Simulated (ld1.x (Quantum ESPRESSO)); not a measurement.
# Th: what ld1.x (Quantum ESPRESSO) 7.5 does with a changed input

Command:

```bash
ld1.x < Th.in > Th.out
```

Input:

```
&input
   title='Th', zed=90., rel=2, dft='PBE', iswitch=3, isic=1,
   config='[Rn] 5f0 6d2 7s1.75 7p0', rel_dist='average',
   nld=7, rlderiv=3.50, eminld=-4.0, emaxld=5.0, deld=0.02
 /
 &inputp
   pseudotype=2, tm=.true., lloc=0,
   nlcc=.false.,
   file_pseudopw='Th.UPF', file_wfcaegen='ae.wfc', file_wfcncgen='nc.wfc', file_beta='beta', file_chi='chi'
 /
4
6P  2  1   6.00   0.00  2.80  2.80  0.0
6D  3  2   2.00   0.00  3.10  3.10  0.0
5F  4  3   0.00   0.00  1.15  1.15  0.0
7S  1  0   1.75   0.00  3.20  3.20  0.0
 &test
   configts(1)='5f0 6p6 6d2 7s1.75 7p0'
 /
```

Output:

```
Program LD1 v.7.5

 %%%%%%%%%%%%%%%%%%%%%%%%%%%%%%%%%%%%%%%%%%%%%%%%%%%%%%%%%%%%%%%%%%%%%%%%%%%%%%
     Error in routine ld1_readin (1):
     SIC available with all-electron only
 %%%%%%%%%%%%%%%%%%%%%%%%%%%%%%%%%%%%%%%%%%%%%%%%%%%%%%%%%%%%%%%%%%%%%%%%%%%%%%

     stopping ...
```

Task: This input was made by a single change from one that runs to its end. What was changed?

Result: The change: self-interaction correction asked for in a generation. The program refuses the input: "ld1_readin: SIC available with all-electron only".
